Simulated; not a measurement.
# Nudged elastic band run: GeH$_{7}$NO

The input (input.yaml):

```yaml
crystal:
  periodic: [false, false, false]
  atoms:
    - { symbol: Ge, position_ang: [-0.91525, 0.908027, -0.804976] }
    - { symbol: O, position_ang: [-0.484882, 1.002599, 0.962877] }
    - { symbol: H, position_ang: [-1.452943, -0.507963, -1.170337] }
    - { symbol: H, position_ang: [-1.996086, 1.980001, -1.138088] }
    - { symbol: H, position_ang: [0.415258, 1.216212, -1.528892] }
    - { symbol: H, position_ang: [1.010856, -0.741396, 1.127543] }
    - { symbol: "N", position_ang: [1.585877, -1.517688, 0.762973] }
    - { symbol: H, position_ang: [-1.271053, 0.837991, 1.517543] }
    - { symbol: H, position_ang: [0.925983, -2.099629, 0.225381] }
    - { symbol: H, position_ang: [2.182241, -1.078255, 0.045874] }
basis:
  gaussian: { orbitals: def2-SVP }
hamiltonian:
  xc: revpbe
neb:
  order_check: false
  images: 7
  f_tol: 0.05
  max_iterations: 60
  final_atoms:
    - { symbol: Ge, position_ang: [-0.38703489, 0.11489453, -1.18693049] }
    - { symbol: O, position_ang: [0.23422033, 1.2388045, 1.91345123] }
    - { symbol: H, position_ang: [-0.55620884, -0.59377997, -2.57033425] }
    - { symbol: H, position_ang: [-1.78886489, 0.35451569, -0.5732979] }
    - { symbol: H, position_ang: [0.41353691, 1.42375996, -1.36764611] }
    - { symbol: H, position_ang: [0.48466107, 0.38169894, 1.48422915] }
    - { symbol: "N", position_ang: [0.56687003, -0.94454803, 0.05787732] }
    - { symbol: H, position_ang: [-0.62473604, 1.01257393, 2.31632111] }
    - { symbol: H, position_ang: [0.12838289, -1.86631313, 0.18692134] }
    - { symbol: H, position_ang: [1.52917442, -1.12170742, -0.26069341] }
  initial_path:
    images:
      - { positions_ang: [[-0.91525, 0.908027, -0.804976], [-0.484882, 1.002599, 0.962877], [-1.452943, -0.507963, -1.170337], [-1.996086, 1.980001, -1.138088], [0.415258, 1.216212, -1.528892], [1.010856, -0.741396, 1.127543], [1.585877, -1.517688, 0.762973], [-1.271053, 0.837991, 1.517543], [0.925983, -2.099629, 0.225381], [2.182241, -1.078255, 0.045874]] }
      - { positions_ang: [[-0.80681761, 0.78665227, -0.82097261], [-0.36413443, 1.02587753, 1.00868439], [-1.2010814, -0.49124376, -1.41734965], [-1.98094767, 1.5978042, -0.97612092], [0.37237191, 1.33101992, -1.45475533], [0.90479507, -0.56495786, 1.1210271], [1.37088248, -1.40615724, 0.63733021], [-1.10600709, 0.90364155, 1.60838665], [0.76299879, -2.06172181, 0.28899147], [2.04794095, -1.12101581, 0.00467669]] }
      - { positions_ang: [[-0.69838522, 0.66527754, -0.83696922], [-0.24338687, 1.04915607, 1.05449178], [-0.94921979, -0.47452452, -1.6643623], [-1.96580934, 1.21560741, -0.81415383], [0.32948581, 1.44582784, -1.38061867], [0.79873414, -0.38851972, 1.11451121], [1.15588796, -1.29462649, 0.51168742], [-0.94096118, 0.96929209, 1.6992303], [0.60001459, -2.02381462, 0.35260194], [1.91364091, -1.16377661, -0.03652062]] }
      - { positions_ang: [[-0.58995283, 0.54390282, -0.85296583], [-0.1226393, 1.0724346, 1.10029917], [-0.69735819, -0.45780527, -1.91137495], [-1.95067101, 0.83341061, -0.65218675], [0.28659972, 1.56063576, -1.306482], [0.69267321, -0.21208157, 1.10799531], [0.94089343, -1.18309573, 0.38604464], [-0.77591527, 1.03494264, 1.79007394], [0.43703038, -1.98590743, 0.4162124], [1.77934086, -1.20653742, -0.07771794]] }
      - { positions_ang: [[-0.48152044, 0.42252809, -0.86896244], [-0.00189174, 1.09571313, 1.14610657], [-0.44549658, -0.44108603, -2.15838759], [-1.93553268, 0.45121381, -0.49021967], [0.24371362, 1.67544368, -1.23234534], [0.58661228, -0.03564343, 1.10147941], [0.72589891, -1.07156497, 0.26040185], [-0.61086937, 1.10059318, 1.88091759], [0.27404617, -1.94800024, 0.47982287], [1.64504082, -1.24929822, -0.11891525]] }
      - { positions_ang: [[-0.45789905, 0.3456197, -0.94845445], [0.05713628, 1.13148598, 1.33794273], [-0.47317465, -0.47925952, -2.26137426], [-1.89886573, 0.42703928, -0.51098923], [0.28616945, 1.61252275, -1.26617053], [0.56112448, 0.06869216, 1.19716685], [0.68614169, -1.03981074, 0.20977072], [-0.61433604, 1.07858837, 1.98976847], [0.23763035, -1.92757846, 0.40659749], [1.61607422, -1.21740052, -0.15435979]] }
      - { positions_ang: [[-0.43427766, 0.26871131, -1.02794646], [0.1161643, 1.16725882, 1.5297789], [-0.50085271, -0.517433, -2.36436092], [-1.86219878, 0.40286475, -0.53175879], [0.32862527, 1.54960182, -1.29999573], [0.53563668, 0.17302775, 1.29285428], [0.64638447, -1.0080565, 0.15913959], [-0.61780271, 1.05658356, 2.09861935], [0.20121453, -1.90715668, 0.3333721], [1.58710762, -1.18550282, -0.18980433]] }
      - { positions_ang: [[-0.41065627, 0.19180292, -1.10743848], [0.17519231, 1.20303166, 1.72161507], [-0.52853077, -0.55560648, -2.46734758], [-1.82553183, 0.37869022, -0.55252834], [0.37108109, 1.48668089, -1.33382092], [0.51014887, 0.27736334, 1.38854172], [0.60662725, -0.97630227, 0.10850846], [-0.62126938, 1.03457874, 2.20747023], [0.16479871, -1.8867349, 0.26014672], [1.55814102, -1.15360512, -0.22524887]] }
      - { positions_ang: [[-0.38703489, 0.11489453, -1.18693049], [0.23422033, 1.2388045, 1.91345123], [-0.55620884, -0.59377997, -2.57033425], [-1.78886489, 0.35451569, -0.5732979], [0.41353691, 1.42375996, -1.36764611], [0.48466107, 0.38169894, 1.48422915], [0.56687003, -0.94454803, 0.05787732], [-0.62473604, 1.01257393, 2.31632111], [0.12838289, -1.86631313, 0.18692134], [1.52917442, -1.12170742, -0.26069341]] }
```

Run as:

```bash
$ dft run input.yaml --threads 2 --pin off --max-ram 3072MiB --backend cpu --events-out ev --progress --plain --runs-dir out
```

Output, in part (warnings, iteration lines, the closing report on the highest movable image, with atoms numbered from 0):

```
NEB end point (image 0): max|allowed force component| = 1.766e-2 eV/Å (the criterion of neb.relax_end_points is 1.000e-2)
NEB end point (image 8): max|allowed force component| = 2.595e-2 eV/Å (the criterion of neb.relax_end_points is 1.000e-2)
NEB iter   1: max|band force component| = 6.186e0 eV/Å  barrier→ = 2.2969 eV  barrier← = 2.1893 eV  Δτ_max = 0.1992 Å  (231 SCF iters)
NEB iter   2: max|band force component| = 2.141e0 eV/Å  barrier→ = 1.2498 eV  barrier← = 1.1422 eV  Δτ_max = 0.1969 Å  (204 SCF iters)
NEB iter   3: max|band force component| = 1.443e0 eV/Å  barrier→ = 1.2421 eV  barrier← = 1.1345 eV  Δτ_max = 0.2000 Å  (209 SCF iters)
NEB iter   4: max|band force component| = 2.230e0 eV/Å  barrier→ = 1.2480 eV  barrier← = 1.1404 eV  Δτ_max = 0.1009 Å  (210 SCF iters)
NEB iter   5: max|band force component| = 1.454e0 eV/Å  barrier→ = 1.2307 eV  barrier← = 1.1231 eV  Δτ_max = 0.1024 Å  (194 SCF iters)
NEB iter   6: max|band force component| = 5.813e-1 eV/Å  barrier→ = 1.1624 eV  barrier← = 1.0547 eV  Δτ_max = 0.1013 Å  (192 SCF iters)
NEB iter   7: max|band force component| = 4.988e-1 eV/Å  barrier→ = 1.1106 eV  barrier← = 1.0030 eV  CI = image 5  Δτ_max = 0.1012 Å  (197 SCF iters)
NEB iter   8: max|band force component| = 3.211e-1 eV/Å  barrier→ = 1.0947 eV  barrier← = 0.9871 eV  CI = image 5  Δτ_max = 0.1000 Å  (193 SCF iters)
NEB iter   9: max|band force component| = 3.106e-1 eV/Å  barrier→ = 1.0756 eV  barrier← = 0.9680 eV  CI = image 5  Δτ_max = 0.0849 Å  (196 SCF iters)
NEB iter  10: max|band force component| = 4.116e-1 eV/Å  barrier→ = 1.0635 eV  barrier← = 0.9558 eV  CI = image 5  Δτ_max = 0.0425 Å  (194 SCF iters)
NEB iter  11: max|band force component| = 2.237e-1 eV/Å  barrier→ = 1.0587 eV  barrier← = 0.9511 eV  CI = image 5  Δτ_max = 0.0649 Å  (196 SCF iters)
NEB iter  12: max|band force component| = 1.585e-1 eV/Å  barrier→ = 1.0526 eV  barrier← = 0.9450 eV  CI = image 5  Δτ_max = 0.0771 Å  (198 SCF iters)
NEB iter  13: max|band force component| = 1.023e-1 eV/Å  barrier→ = 1.0486 eV  barrier← = 0.9410 eV  CI = image 5  Δτ_max = 0.0708 Å  (196 SCF iters)
NEB iter  14: max|band force component| = 9.342e-2 eV/Å  barrier→ = 1.0462 eV  barrier← = 0.9386 eV  CI = image 5  Δτ_max = 0.0499 Å  (194 SCF iters)
NEB iter  15: max|band force component| = 3.491e-2 eV/Å  barrier→ = 1.0449 eV  barrier← = 0.9373 eV  CI = image 5  Δτ_max = 0.0000 Å  (386 SCF iters)
Total energy: -60153.03814799 eV, -2210.5833787449 hartree
Atom 0 at    -0.429641     0.408835    -0.775609 Å, force    -0.033067     0.026932     0.005439 eV/Å
Atom 1 at     0.016027     1.043573     1.242386 Å, force     0.014591     0.021167    -0.038689 eV/Å
Atom 2 at    -0.572767    -0.544763    -2.051259 Å, force     0.018005    -0.014912     0.017854 eV/Å
Atom 3 at    -1.943382     0.645654    -0.443507 Å, force     0.010231    -0.002510     0.003456 eV/Å
Atom 4 at     0.419782     1.590890    -1.310463 Å, force     0.004177     0.007578     0.005319 eV/Å
Atom 5 at     0.584483    -0.192140     1.098005 Å, force    -0.005575    -0.013171    -0.002653 eV/Å
Atom 6 at     0.740292    -0.986193     0.241191 Å, force    -0.019812     0.003033     0.019847 eV/Å
Atom 7 at    -0.804065     1.062240     1.771292 Å, force     0.001598    -0.019061     0.003836 eV/Å
Atom 8 at     0.302012    -1.907647     0.365899 Å, force     0.007733    -0.007486    -0.016761 eV/Å
Atom 9 at     1.687258    -1.120550    -0.138037 Å, force     0.002118    -0.001570     0.002352 eV/Å
Dipole moment:     0.094872    -0.567950     0.134771 e Å
```

It converged. Beside the main top the profile has a ripple of under 15 meV (maxima at images 1, 5), which may be a very shallow well or noise. A structure lower than the first end lies on the path between it and the top, so the climb from that side starts below the end, which may itself be a saddle point or a shallow side well. A vibrational analysis at the climbing image gives one clearly imaginary mode, 654i cm⁻¹: a first-order saddle point. The orbitals stay closed-shell, which can raise the energy where a bond breaks towards radicals; this wasn't checked here.

Final band (atoms are numbered from 1 in the order of the input):

```csv
image,path coordinate (Å),energy (eV),Ge1–O2 (Å),H6–N7 (Å),Ge1–N7 (Å)
0,0.00,0.00,1.82,1.03,3.82
1,1.17,0.01,1.82,1.03,4.28
2,2.35,-0.02,1.83,1.03,3.54
3,3.52,-0.01,1.83,1.03,2.94
4,4.69,0.43,1.88,1.03,2.48
5,5.86,1.04,2.16,1.18,2.09
6,6.42,0.51,2.51,1.58,1.96
7,6.97,0.15,3.01,1.84,1.90
8,7.53,0.11,3.36,1.95,1.89
```

Time of the run: 2.3 min on 2 threads of Intel(R) Xeon(R) CPU @ 2.60GHz (Ice Lake), with other jobs on the host, peak memory 0.15 GiB.
